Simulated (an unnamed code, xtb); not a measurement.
One start relaxed at several levels (xtb for GFN2-xTB, else the unnamed code in def2-SVP; the unnamed code runs restricted): Ga2Br4, start arrangement: two intended bridges, planar ring.

```xyz
6

Ga    -0.5609    -1.1889    -1.2514
Ga     0.5609     1.1889     1.2514
Br    -1.3087    -2.7742    -2.9200
Br     1.3087     2.7742     2.9200
Br    -0.0993     1.3835    -1.2699
Br     0.0993    -1.3835     1.2699
```
Charge 0, spin multiplicity 1.

The start has about D2h symmetry, which a relaxation tends to keep; saddle points are then followed down their imaginary modes, and whether a run stops on one can hang on numerical noise. Bonds are judged by distance (1.2 times the sum of covalent radii, 1.32 for bridging hydrogen, 1.5 where pieces are held stiffly; atoms across a flat four-ring of two O, N, S or halogen bridges, and doubly bridged s-block atoms, are not joined).

```json
[
 {"level": "GFN2-xTB", "first stationary point": "saddle of order 2 or more (126i, 38i, 17i, 12i cm⁻¹; values under 20i may be noise)", "lowering from it (kcal/mol)": "25.3", "final structure": "complex of Br3Ga + BrGa (closest contact Ga···Br 3.8 Å), [Br][Ga]([Br])[Br].[Ga][Br]", "point group": "C2v", "Br–Ga bonds (Å)": "2.288 to 2.394", "lowest mode (cm⁻¹)": "7", "rough cost (core-s, shared machine)": "-"},
 {"level": "PBE", "first stationary point": "saddle of order 2 or more (149i, 66i, 26i, 23i cm⁻¹; values under 40i may be noise)", "lowering from it (kcal/mol)": "34.5", "final structure": "separated Br3Ga + BrGa (closest contact Ga···Br 4.4 Å), [Br][Ga]([Br])[Br].[Ga][Br]", "point group": "C2v", "Br–Ga bonds (Å)": "2.283 to 2.397", "lowest mode (cm⁻¹)": "-", "rough cost (core-s, shared machine)": "400"},
 {"level": "PBE0", "first stationary point": "saddle of order 2 or more (189i, 69i, 27i, 26i cm⁻¹; values under 40i may be noise)", "lowering from it (kcal/mol)": "46.7", "final structure": "separated Br3Ga + BrGa (closest contact Ga···Br 4.4 Å), [Br][Ga]([Br])[Br].[Ga][Br]", "point group": "C2v", "Br–Ga bonds (Å)": "2.263 to 2.379", "lowest mode (cm⁻¹)": "-", "rough cost (core-s, shared machine)": "1000"}
]
```

At the end point: Distances between the pieces and their soft modes are only loosely converged.
GFN2-xTB: Another start of this set ends 4.98 kcal/mol lower at this level (Br3Ga + BrGa, closest contact Ga···Ga 3.15 Å; C3v).
PBE: Another start of this set ends 12.9 kcal/mol lower at this level ([Br][Ga]([Br])[Ga]([Br])[Br]; D2d).
PBE0: Another start of this set ends 14.8 kcal/mol lower at this level ([Br][Ga]([Br])[Ga]([Br])[Br]; D2d).
